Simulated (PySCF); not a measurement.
Ionisation energy along the 4-electron series

Calculated with PySCF 2.14 and a two-component X2C-1e Hamiltonian (Gaussian nucleus, no Breit or QED terms), each ion in its own even-tempered basis scaled to its charge; GMP2 freezes nothing and drops the highest virtual spinors. Values in eV. NIST values: (m) measured, (s) semi-empirical, (t) theoretical.

```json
{"ion": "Md⁹⁷⁺", "configuration": "[He] 2s2", "GMP2 (spin-free)": "41085.8", "GHF (screened spin-orbit)": "41082.4", "GMP2 (screened spin-orbit)": "41089.5", "NIST": "41000 ± 400 (t)"}
{"ion": "No⁹⁸⁺", "configuration": "[He] 2s2", "GMP2 (spin-free)": "42158.4", "GHF (screened spin-orbit)": "42155.0", "GMP2 (screened spin-orbit)": "42162.1", "NIST": "42100 ± 500 (t)"}
{"ion": "Lr⁹⁹⁺", "configuration": "[He] 2s2", "GMP2 (spin-free)": "43255.7", "GHF (screened spin-orbit)": "43252.3", "GMP2 (screened spin-orbit)": "43259.5", "NIST": "43200 ± 500 (t)"}
```

Between Z = 101 and Z = 103 the GMP2 (screened spin-orbit) value grows as Z to the power 2.62.
